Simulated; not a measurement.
The gradient vanishes at this geometry of H4NSi.

```xyz
6

N     -1.0530    -0.6594     0.0000
Si     0.5046    -0.0813     0.0000
H     -1.9143    -0.1047     0.0000
H      1.6345     0.9439     0.0000
H      1.2962    -1.3570     0.0000
H     -0.4678     1.2586     0.0000
```
Charge 0, spin multiplicity 2.

### Question
Minimum or saddle, according to PBE/def2-TZVP, unrestricted?

### Answer
First-order saddle, 715i cm⁻¹. Vibrational wavenumbers (cm⁻¹): 715i, 541, 549, 711, 730, 848, 959, 1101, 1354, 1982, 2118, 3450. The lowest imaginary mode moves mainly H6, H4, H5. Stepping along it and relaxing lowers the energy by 44.6 kcal/mol: the bonds are kept (that point against this one: H–Si 1.49/1.50 against 1.50/1.53/1.66 Å; N–Si 1.76 against 1.66 Å; sorted bond angles differing by up to 66°; H–N–Si–H torsions 32/88/156° against 0/180°; the planar silicon becomes roughly tetrahedral), and the point group is then C1 (minimum). At the final point <S²> = 0.75.
